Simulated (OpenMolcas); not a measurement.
# At³⁺: effect of the active space

- Program: OpenMolcas
- Method: SS-CASPT2 or its RAS form, IPEA 0.25 Eh, imaginary shift 0.1 Eh
- Basis: ANO-R3
- Scalar Hamiltonian: X2C, finite nucleus
- Spin-orbit coupling: state interaction with AMFI integrals over the reference wave functions, term energies averaged over their components

A. 2 electrons in 3 orbitals (6p); 2S+1 = 3 even, 3 roots; 2S+1 = 1 even, 6 roots; closed shells correlated: 5d 6s; CASPT2 step of the order of 7 core-seconds
B. 4 electrons in 4 orbitals (6s 6p); 2S+1 = 3 even, 6 roots; 2S+1 = 1 even, 12 roots; 2S+1 = 5 odd, 1 root; 2S+1 = 3 odd, 9 roots; 2S+1 = 1 odd, 8 roots; closed shells correlated: 5d; CASPT2 step about 30 core-seconds
C. 2 electrons in 9 orbitals (RAS2 6p; RAS3 6d 7s, at most 1 electron); 2S+1 = 3 even, 3 roots; 2S+1 = 1 even, 6 roots; 2S+1 = 3 odd, 18 roots; 2S+1 = 1 odd, 18 roots; closed shells correlated: 5d 6s; CASPT2 step roughly 80 core-seconds

Energies in cm-1 above 6s2 6p2 3P0.

```csv
Level,A,B,C
6s2 6p2 3P0,0.0,0.0,0.0
6s2 6p2 3P1,22410,22210,21850
6s2 6p2 1D2 [50 %],27840,27430,27350
6s2 6p2 3P2 [50 %],54580,53920,54090
6s2 6p2 1S0,68180,68620,70100
```

Among A to C the level of the table that moves most is 6s2 6p2 1S0, by 1900 cm-1 (lowest in A, highest in C). Moves below CASPT2's spread within the term are not significant.

CASPT2 breaks the degeneracy within a term, and the mean is taken; among the terms shown or strongly mixed into the levels shown the widest spread is 66 cm-1 (6s2 6p2 1D, A). Over all roots computed the reference weight is 0.81 to 0.94 in B; the roots of lowest weight are the least certain, and an intruder state may touch them. Spin-orbit splittings of 6p shells tend to come out small when the coupling is added on scalar orbitals. With the s shell closed, the reference lacks s² → p² mixing (holds for A; C). Levels of configurations outside the active space are missing. Levels that lie high or do not pair safely by name in every column are left out.

A share in square brackets marks a mixed level and gives the weight of the term that names it, the lowest over the columns.
